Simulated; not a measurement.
Vertical singlet–triplet gap (eV) of eight silicon and germanium compounds: PBE beside PBE0, computed with an electronic-structure code for isolated molecules in the bases named; differences from unrounded values. The eight are the first of their class met in an unordered collection, after screening for sound electronic states; none was chosen by its value. Functionals give these values as differences of separate SCF runs (ΔSCF), EOM-CCSD as a root; each molecule has one DFT geometry for both levels.

```csv
molecule,basis,PBE0,PBE,difference
"C₃H₇FSi₂, SMILES F[C@@H]([SiH2]C#C)[SiH3]",def2-SVPD,4.99,4.97,-0.01
"Si(H)2(Me)(OMe) (C₂H₈OSi), SMILES CO[SiH2]C",def2-SVPD,6.83,6.32,-0.51
"chloro(chlorosilyloxy)silane (Cl2H4OSi2), SMILES Cl[SiH2]O[SiH2]Cl",def2-SVPD,7.20,6.48,-0.73
"C2H9FOSi2, SMILES OCC[SiH2][SiH2]F",def2-SVPD,5.87,5.44,-0.43
"C₂H₇NOSi₂, SMILES N1C[SiH2]OC=1[SiH3]",def2-SVPD,4.49,4.54,0.05
"C4H8OSi, SMILES C=C([SiH3])CC=O",def2-SVPD,3.55,3.47,-0.08
"C3H9FOSi, SMILES C(C)([SiH2]O)(C)F",def2-SVPD,6.47,5.86,-0.62
"C2H5ClSi2, SMILES Cl[Si@H]([SiH3])C#C",def2-SVPD,4.81,4.67,-0.15
```

PBE lies below PBE0 in 7 and above it in 1 of the eight; the mean signed difference is -0.31 and the largest -0.73 eV.
